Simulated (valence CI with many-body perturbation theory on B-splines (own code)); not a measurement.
The numbers below are computed, except where a source is named.
Hyperfine factors and g values of Db40+

Level of theory: relativistic CI+MBPT: five valence electrons over a frozen Dirac-Fock core [Kr] 4d10 4f14, radial functions for each j: 9 s, 9 p, 8 d, 6 f, 3 g, 1 h, with the one-electron correlation potential Σ1, the two-electron term Σ2, the three-electron term Σ3, Breit, model QED; selected CI, second order for the rest (own B-spline code, finite nucleus).

No measured spectrum was set against this ion. As an estimate, large intervals hold to a few tenths of a per cent, small ones and those within an open d or f shell to about a per cent. The list stops below the first excitations out of the core. The start configuration was taken from a lighter ion of the sequence.

A/g_I is the dipole constant over the nuclear g factor μ/I (μ in nuclear magnetons, uniformly magnetised nucleus), B/Q the quadrupole constant per barn. Both hold the static response of the core; the bare values leave it out. Large factors of s and p1/2 electrons are usually good to 5 to 10 %; those of open d and f shells near neutrality can be off by tens of per cent, and small factors of p3/2, d and f electrons come from cancelling terms and can be off by a factor of two or in sign, in half-filled shells by more. B is blank for J = 1/2, where it vanishes, and for nearly pure S terms. Energies count from the lowest level.

Levels are named by their leading jj configuration (3d3/2^4 stands for four electrons in 3d with j = 3/2), which in mixed levels can hold well under half, so a name can repeat and another be missing.

```tsv
Level	E (cm⁻¹)	g	A/g_I (MHz)	A/g_I bare	B/Q (MHz/b)	B/Q bare
(5s^2 5p1/2^2 5p3/2) J=3/2	0	1.343	57100	52500	135000	129000
(5s^2 5p1/2^2 5d3/2) J=3/2	1180400	0.789	30000	28500	24700	22300
(5s^2 5p1/2 5p3/2^2) J=3/2	1344400	1.463	-201000	-197000	10100	9690
(5s^2 5p1/2 5p3/2^2) J=5/2	1377000	1.196	317000	305000	271	303
(5s^2 5p1/2 5p3/2^2) J=1/2	1420900	0.660	1360000	1310000		
(5s^2 5p1/2^2 5d5/2) J=5/2	1465400	1.202	11900	11200	15600	13200
(5s 5p1/2^2 5p3/2^2) J=5/2	2121200	1.470	740000	711000	28000	27000
(5s 5p1/2^2 5p3/2^2) J=1/2	2216000	2.044	3440000	3320000		
(5s 5p1/2^2 5p3/2^2) J=3/2	2223400	1.186	-608000	-589000	-20300	-19500
```

Cost: the calculation behind this took 4.2 min on one thread of Arm Neoverse N1. The host was shared with other jobs.
